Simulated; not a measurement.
Q: Charge is removed step by step from the 6p down level of neutral meitnerium, starting from [Hg] 5f14 6p(up 3, down 3) 6d7 7s2. Code: a radial shooting solver on a logarithmic mesh with Libxc functionals. Model: scalar-relativistic Kohn-Sham, r2SCAN, spin-polarised, spherical densities, finite nucleus; open shells are filled with parallel spins first (spin-orbit coupling, left out, can overturn this in heavy ions); meta-GGA in the generalised Kohn-Sham scheme; Fermi nuclear charge, rms radius 6.02 fm (estimated from 0.836 A^(1/3) + 0.57 fm). At the starting occupation the eigenvalue is -50.871 eV. Estimate the energy to remove one whole electron from this level, the eigenvalue at the end, and how far E(n) bends from a straight line.

A: Delta-SCF 56.138 eV; final eigenvalue -61.850 eV; the deviation from the straight line is -1.373 eV at 0.5 electron removed, the largest on the grid computed. Slater's transition state (half an electron removed) gives 56.173 eV. Integrating minus the eigenvalue over the occupation (Janak's theorem) gives 56.235 eV. In this scalar-relativistic scheme the density is built from large components alone, so the theorem holds only approximately. The mean slope of the eigenvalue, de/dn, is 11.0 eV per electron.

Timing: 11 timed runs behind this took 0.3 to 0.34 s of wall time each (median 0.32 s), on one thread (processor not recorded).
